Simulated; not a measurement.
All-electron atom: Fr+ in [Rn].

Calculated with a radial shooting solver on a logarithmic mesh with Libxc functionals: scalar-relativistic Kohn-Sham, revPBE, spin-polarised, spherical densities, finite nucleus; Fermi nuclear charge, rms radius 5.6951 fm.

Energy parts (Ry):
part                        energy
total                  -48497.4253
kinetic                 55786.2554
electron-nucleus      -121743.2939
Hartree                 18315.8127
exchange-correlation     -856.1996

Orbitals (lengths in bohr, moments of r in powers of bohr; <r^-3> diverges for s and p1/2; r(max) is where P^2 peaks):
| orbital | occ. | eigenvalue (Ry) | <r^4> | <r^2> | <r^-3> | r(max) |
|---|---|---|---|---|---|---|
| 1s | 2 | -7446.604 | 2.624e-07 | 0.0003056 | - | 0.008955 |
| 2s | 2 | -1362.754 | 0.00003690 | 0.004600 | - | 0.05253 |
| 2p | 6 | -1152.531 | 0.00003194 | 0.004005 | 37590 | 0.04426 |
| 3s | 2 | -336.4638 | 0.001310 | 0.02949 | - | 0.1483 |
| 3p | 6 | -277.1815 | 0.001506 | 0.03102 | 8920 | 0.1497 |
| 3d | 10 | -221.1668 | 0.001158 | 0.02575 | 1039 | 0.1221 |
| 4s | 2 | -81.69717 | 0.02745 | 0.1383 | - | 0.3317 |
| 4p | 6 | -62.28398 | 0.03736 | 0.1597 | 2270 | 0.3519 |
| 4d | 10 | -41.20995 | 0.04834 | 0.1764 | 237.7 | 0.3561 |
| 4f | 14 | -18.33455 | 0.06421 | 0.1863 | 51.09 | 0.3143 |
| 5s | 2 | -16.66842 | 0.5597 | 0.6291 | - | 0.7042 |
| 5p | 6 | -10.93838 | 0.9427 | 0.8068 | 484.3 | 0.7827 |
| 5d | 10 | -4.62220 | 2.341 | 1.221 | 38.27 | 0.9069 |
| 6s | 2 | -2.47236 | 17.78 | 3.479 | - | 1.581 |
| 6p | 6 | -1.27698 | 49.37 | 5.649 | 61.24 | 1.936 |
| 7s | 0 | -0.43680 | 908.0 | 24.86 | - | 4.219 |

The highest occupied level is 6p at -17.374 eV. For comparison, the ionisation energy in NIST's Atomic Spectra Database is 22 eV (semi-empirical). In exact Kohn-Sham theory the highest level is minus the ionisation energy, but local and semilocal functionals leave it too shallow, through self-interaction and a potential that decays too fast; potentials with the right tail come closer.

Beside tabulated values, note that scalar-relativistic runs lack spin-orbit coupling.

The calculation behind this took 0.38 s on one thread (processor not recorded).
